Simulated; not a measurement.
Tb2+, configuration [Kr] 4d10 4f9 5s1.5 5p6 5f0.5 (fractional occupations, a model configuration). All-electron calculation, scalar-relativistic Kohn-Sham, PBE, spin-polarised, spherical densities, finite nucleus; open shells are filled with parallel spins first (spin-orbit coupling, left out, can overturn this in heavy ions); Fermi nuclear charge, rms radius 5.06 fm. Program: a radial shooting solver on a logarithmic mesh with Libxc functionals.

Radial electron density D(r) = 4 pi r^2 rho(r):

r (bohr),D(r) (e/bohr),spin D(r)
0.0009058,3.740,0.000837
0.001063,4.857,0.00108
0.001257,6.366,0.00142
0.001476,8.200,0.00182
0.001732,10.51,0.00232
0.002032,13.39,0.00295
0.002385,16.95,0.00371
0.002821,21.52,0.00466
0.00331,26.76,0.00574
0.003885,32.90,0.00696
0.004559,39.93,0.00830
0.00535,47.73,0.00969
0.006278,56.07,0.0110
0.007426,64.94,0.0122
0.008715,72.92,0.0129
0.01023,79.70,0.0129
0.012,84.54,0.0120
0.01408,86.84,0.0101
0.01666,86.29,0.00709
0.01955,83.45,0.00384
0.02294,79.68,0.00114
0.02692,77.04,0.000350
0.0316,77.78,0.00284
0.03738,83.80,0.00964
0.04386,94.09,0.0189
0.05147,105.8,0.0273
0.0604,114.2,0.0297
0.07088,114.9,0.0231
0.08385,106.7,0.0112
0.0984,94.93,0.0120
0.1155,87.34,0.0523
0.1355,89.18,0.162
0.159,97.66,0.365
0.1866,102.5,0.688
0.2208,93.40,1.21
0.2591,72.57,1.95
0.304,52.17,2.98
0.3567,43.79,4.19
0.4186,47.38,5.30
0.4952,52.46,5.96
0.5812,49.11,5.97
0.682,38.19,5.52
0.8003,26.15,4.84
0.9392,17.81,4.06
1.111,13.25,3.16
1.304,10.60,2.22
1.53,7.937,1.35
1.795,5.133,0.678
2.107,2.760,0.281
2.492,1.164,0.0978
2.925,0.4266,0.0479
3.432,0.1525,0.0473
4.028,0.08386,0.0614
4.727,0.08765,0.0838
5.547,0.1002,0.0996
6.562,0.09236,0.0923
7.7,0.06447,0.0645
9.037,0.03445,0.0344
10.6,0.01357,0.0136
12.44,0.003634,0.00363
14.72,0.0005500,0.000550

D(r) has 5 maxima, at r = 0.0149, 0.0665, 0.185, 0.507, 5.77 bohr, and minima at 0.0285, 0.121, 0.363, 4.23 bohr, inside which lie 1.94, 11.12, 29.41, 62.57 electrons.

Timing: the calculation behind this took 0.35 s on one thread (processor not recorded).
